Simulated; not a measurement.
Program: an electronic-structure code. Geometries: PBE0-D4/def2-TZVP. ΔE: electronic, gas phase. CCSD(T)/CBS adds triple-zeta CCSD(T) − MP2 to the extrapolated MP2 energy (def2 sets, frozen cores). DFT in def2-TZVPP. For Se outer-core shells are correlated without core-valence functions, which leaves a few kJ/mol of doubt a bond. Scalar relativity is left out up to krypton. One conformer a species, not always the lowest.

`CC(=S)[SeH]` + `FC[SiH2]BS` → `SB[SiH2][SeH]` + `CC(=S)CF`  (formal exchange of groups at the Se–C bond)

```
       level  ΔE (kJ/mol)
      PBE-D4        -75.7
     ωB97X-V        -89.3
         PBE        -75.3
HF/CBS(def2)       -101.2
```

(1) What does CCSD(T)/CBS give? (Best estimate.)

Largest T1 diagnostic among the species: 0.015.

Results:

(1) Computed: -88.0 kJ/mol. The listed levels differ from it by 12.3, -1.3, 12.7, -13.2 kJ/mol.

In def2-TZVPP, CCSD(T) changes the Hartree–Fock value by +16.9 kJ/mol (the triples alone add +3.3 kJ/mol) and MP2 changes it by +18.9 kJ/mol. From PBE to PBE0 (25 % exact exchange), in def2-TZVPP and without D4, ΔE moves by −11.1 kJ/mol.

CCSD(T)/CBS has its own doubt, a few kJ/mol and more with outer-core shells, so smaller differences from it don't rank the levels.

Wall-clock times of runs on species here (8 to 11 atoms): PBE-D4/def2-TZVPP single point (4 runs), 1.6 to 3.1 s each; PBE0-D4/def2-TZVP vibrational analysis (2 runs), 1.9 to 2.3 min each. They ran on 4 threads of various Arm Neoverse and Intel Xeon processors (where recorded). Some hosts were shared with other jobs. The program was a development build.
